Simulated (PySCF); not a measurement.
# Bk⁹³⁺ (berkelium, charge +93): Hartree-Fock from Schrödinger to Dirac-Coulomb-Breit

Occupied: 1s1/2, 2s1/2. Hartree-Fock calculated with PySCF 2.14 in an even-tempered Gaussian basis (15 s from 32 bohr⁻², ratio 2.7; 13 p from 39 bohr⁻², ratio 2.7), Gaussian nucleus throughout. NR is non-relativistic, sf-X2C the spin-free one-electron X2C Hamiltonian, X2C adds the bare one-electron spin-orbit term, X2C-SNSO screens it by Boettger's factors, DC is four-component Dirac-Coulomb, and the Gaunt and Breit terms are added at first order (total energies over the DC spinors, levels after relaxing the spinors in that mean field). QED terms are absent. Levels marked empty are virtual spinors of this ion.

```
   level (eV)         NR     sf-X2C        X2C   X2C-SNSO
        1s1/2  -125317.2  -146014.6  -146014.6  -146014.6
        2s1/2   -30565.2   -37026.2   -37026.2   -37026.2
2p1/2 (empty)   -30011.2   -32187.3   -36312.8   -36195.6
2p3/2 (empty)   -30011.2   -32187.3   -30827.9   -30853.1
3s1/2 (empty)   -13262.4   -15452.2   -15452.2   -15452.2
```

Where do the four-component calculations put these levels?

1s1/2: DC -146265.7, DC+Gaunt -145827.3, DC+Breit -145833.1; 2s1/2: DC -37062.5, DC+Gaunt -37005.3, DC+Breit -37011.2; 2p1/2 (empty): DC -36246.9, DC+Gaunt -36144.7, DC+Breit -36156.2; 2p3/2 (empty): DC -30860.3, DC+Gaunt -30812.5, DC+Breit -30824.5; 3s1/2 (empty): DC -15462.1, DC+Gaunt -15446.4, DC+Breit -15448.8 (eV).

| Hamiltonian | E (hartree) | E − E(DC) (hartree) | CPU seconds |
| --- | --- | --- | --- |
| NR | -11607.8988 | 2061.4420 | 0.14 |
| sf-X2C | -13658.6485 | 10.6923 | 0.08 |
| X2C | -13658.6485 | 10.6923 | 0.08 |
| X2C-SNSO | -13658.6485 | 10.6923 | 0.09 |
| DC | -13669.3408 | 0.0000 | 2.4 |
| DC+Gaunt | -13650.9361 | 18.4047 | 4 |
| DC+Breit | -13651.3769 | 17.9639 | 26 |

Weight of the small component: 1s1/2 0.145, 2s1/2 0.0365, 2p1/2 0.0363, 2p3/2 0.0307, 3s1/2 0.0153.

Koopmans' value for the highest occupied level at DC+Breit: 37011.2 eV, against an ionisation energy of 37000 ± 400 eV (theoretical estimate listed by NIST; NIST Atomic Spectra Database, ionization energies); the former lacks relaxation, correlation, QED and recoil.

The whole ladder took 33 s of wall time on 1 thread of Intel(R) Xeon(R) 6975P-C (shared host), launched as `OMP_NUM_THREADS=1 python relrun2.py TASK.json OUT` (a driver that calls PySCF for each Hamiltonian).
